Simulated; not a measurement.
All-electron atom: the osmium ion Os38+ in [Kr] 4d2.

Method: scalar-relativistic Kohn-Sham, XLYP, spin-polarised, spherical densities, finite nucleus; open shells are filled with parallel spins first (spin-orbit coupling, left out, can overturn this in heavy ions); Fermi nuclear charge, rms radius 5.4126 fm; computed with a radial shooting solver on a logarithmic mesh with Libxc functionals.

Energy parts (eV):
part                       energy
total                  -445803.04
kinetic                 496526.88
electron-nucleus      -1036708.26
Hartree                 101829.37
exchange-correlation     -7451.02

Orbitals (lengths in bohr, moments of r in powers of bohr):
| orbital | occ. | eigenvalue (eV) | <1/r> | <r^2> |
|---|---|---|---|---|
| 1s up | 1 | -75527.66 | 90.42 | 0.0004335 |
| 1s down | 1 | -75527.62 | 90.42 | 0.0004335 |
| 2s up | 1 | -14538.09 | 21.18 | 0.006636 |
| 2s down | 1 | -14535.73 | 21.18 | 0.006635 |
| 2p up | 3 | -12879.31 | 19.06 | 0.005524 |
| 2p down | 3 | -12877.39 | 19.06 | 0.005524 |
| 3s up | 1 | -4619.367 | 7.933 | 0.04212 |
| 3s down | 1 | -4618.162 | 7.934 | 0.04209 |
| 3p up | 3 | -4130.833 | 7.304 | 0.04271 |
| 3p down | 3 | -4129.492 | 7.306 | 0.04267 |
| 3d up | 5 | -3596.397 | 6.891 | 0.03505 |
| 3d down | 5 | -3594.409 | 6.891 | 0.03503 |
| 4s up | 1 | -2072.501 | 3.765 | 0.1725 |
| 4s down | 1 | -2065.972 | 3.764 | 0.1726 |
| 4p up | 3 | -1892.643 | 3.508 | 0.1848 |
| 4p down | 3 | -1886.183 | 3.507 | 0.1850 |
| 4d up | 2 | -1683.817 | 3.286 | 0.1860 |
| 4d down | 0 | -1677.396 | 3.286 | 0.1862 |

The highest occupied level is 4d up at -1683.8 eV. Summed over all electrons, <r^2> = 2.565 bohr^2, which gives a Langevin (diamagnetic) susceptibility term of -2.03 x 10^-6 cm^3/mol. The electron density at the nucleus is 1.792e+06 e/bohr^3 (large components only). The spin density at the nucleus is -23.10 e/bohr^3 (1s -1.86, 2s -18.12, 3s -4.13, 4s 1.01). The density falls to 0.001 e/bohr^3 at r = 1.06 bohr. Spin moment in Bohr magnetons: 2.

The calculation behind this took 0.24 s of wall time on one thread (processor not recorded).
